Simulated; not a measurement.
All-electron atom: Th II in [Rn] 5f0.5 6d0.5 7s2 (fractional occupations, a model configuration).

Calculated with a radial shooting solver on a logarithmic mesh with Libxc functionals: Dirac Kohn-Sham, PBEsol, spin-unpolarised, spherical densities, finite nucleus; open shells fill j = l - 1/2 first; Fermi nuclear charge, rms radius 5.7848 fm.

Energy parts (hartree):
total: -26515.3139
kinetic: 32060.0415
electron-nucleus: -68033.7986
Hartree: 9910.9796
exchange-correlation: -452.5363

Orbitals (lengths in bohr, moments of r in powers of bohr; <r^-3> diverges for s and p1/2; r(max) is where P^2 peaks; r(90%) holds 90 % of the orbital's charge):
1s1/2: occ. 2; eigenvalue (hartree) -4028.977; <1/r> 117.8; r(90%) 0.0261; r(max) 0.008456
2s1/2: occ. 2; eigenvalue (hartree) -746.5361; <1/r> 29.65; r(90%) 0.0924; r(max) 0.05022
2p1/2: occ. 2; eigenvalue (hartree) -720.0801; <1/r> 29.63; r(90%) 0.0801; r(max) 0.03602
2p3/2: occ. 4; eigenvalue (hartree) -594.0009; <r^-3> 32610; <1/r> 22.21; r(90%) 0.0933; r(max) 0.04470
3s1/2: occ. 2; eigenvalue (hartree) -187.1968; <1/r> 10.81; r(90%) 0.225; r(max) 0.1416
3p1/2: occ. 2; eigenvalue (hartree) -175.0179; <1/r> 10.73; r(90%) 0.216; r(max) 0.1312
3p3/2: occ. 4; eigenvalue (hartree) -146.1451; <r^-3> 8010; <1/r> 8.774; r(90%) 0.241; r(max) 0.1485
3d3/2: occ. 4; eigenvalue (hartree) -126.4268; <r^-3> 1422; <1/r> 8.678; r(90%) 0.216; r(max) 0.1144
3d5/2: occ. 6; eigenvalue (hartree) -120.4983; <r^-3> 1108; <1/r> 8.274; r(90%) 0.223; r(max) 0.1190
4s1/2: occ. 2; eigenvalue (hartree) -47.17146; <1/r> 4.631; r(90%) 0.475; r(max) 0.3156
4p1/2: occ. 2; eigenvalue (hartree) -41.69493; <1/r> 4.524; r(90%) 0.479; r(max) 0.3117
4p3/2: occ. 4; eigenvalue (hartree) -34.25056; <r^-3> 2085; <1/r> 3.849; r(90%) 0.530; r(max) 0.3456
4d3/2: occ. 4; eigenvalue (hartree) -25.40754; <r^-3> 345.2; <1/r> 3.667; r(90%) 0.541; r(max) 0.3338
4d5/2: occ. 6; eigenvalue (hartree) -24.03005; <r^-3> 261.9; <1/r> 3.525; r(90%) 0.556; r(max) 0.3437
4f5/2: occ. 6; eigenvalue (hartree) -12.42677; <r^-3> 63.48; <1/r> 3.248; r(90%) 0.572; r(max) 0.2941
4f7/2: occ. 8; eigenvalue (hartree) -12.07560; <r^-3> 59.57; <1/r> 3.195; r(90%) 0.580; r(max) 0.2984
5s1/2: occ. 2; eigenvalue (hartree) -10.52802; <1/r> 2.036; r(90%) 0.987; r(max) 0.6611
5p1/2: occ. 2; eigenvalue (hartree) -8.43757; <1/r> 1.924; r(90%) 1.04; r(max) 0.6819
5p3/2: occ. 4; eigenvalue (hartree) -6.72997; <r^-3> 476.2; <1/r> 1.677; r(90%) 1.15; r(max) 0.7540
5d3/2: occ. 4; eigenvalue (hartree) -3.66156; <r^-3> 63.87; <1/r> 1.450; r(90%) 1.34; r(max) 0.8223
5d5/2: occ. 6; eigenvalue (hartree) -3.41111; <r^-3> 47.82; <1/r> 1.398; r(90%) 1.38; r(max) 0.8464
5f5/2: occ. 0.5; eigenvalue (hartree) -0.36114; <r^-3> 4.484; <1/r> 0.8415; r(90%) 2.61; r(max) 1.151
5f7/2: occ. 0; eigenvalue (hartree) -0.33788; <r^-3> 4.085; <1/r> 0.8194; r(90%) 2.69; r(max) 1.175
6s1/2: occ. 2; eigenvalue (hartree) -1.89333; <1/r> 0.8600; r(90%) 2.19; r(max) 1.419
6p1/2: occ. 2; eigenvalue (hartree) -1.29402; <1/r> 0.7615; r(90%) 2.48; r(max) 1.552
6p3/2: occ. 4; eigenvalue (hartree) -1.00860; <r^-3> 77.24; <1/r> 0.6619; r(90%) 2.81; r(max) 1.740
6d3/2: occ. 0.5; eigenvalue (hartree) -0.34294; <r^-3> 5.618; <1/r> 0.4448; r(90%) 4.32; r(max) 2.350
6d5/2: occ. 0; eigenvalue (hartree) -0.32139; <r^-3> 4.077; <1/r> 0.4257; r(90%) 4.50; r(max) 2.446
7s1/2: occ. 2; eigenvalue (hartree) -0.36101; <1/r> 0.3344; r(90%) 5.37; r(max) 3.406

The highest occupied level is 6d3/2 at -9.332 eV. Summed over all electrons, <r^2> = 87.64 bohr^2, which gives a Langevin (diamagnetic) susceptibility term of -69.4 x 10^-6 cm^3/mol. The electron density at the nucleus is 5.209e+06 e/bohr^3. The density falls to 0.001 e/bohr^3 at r = 5.09 bohr.

Timing: the run behind this needed 0.28 s (wall time) on one thread (processor not recorded).
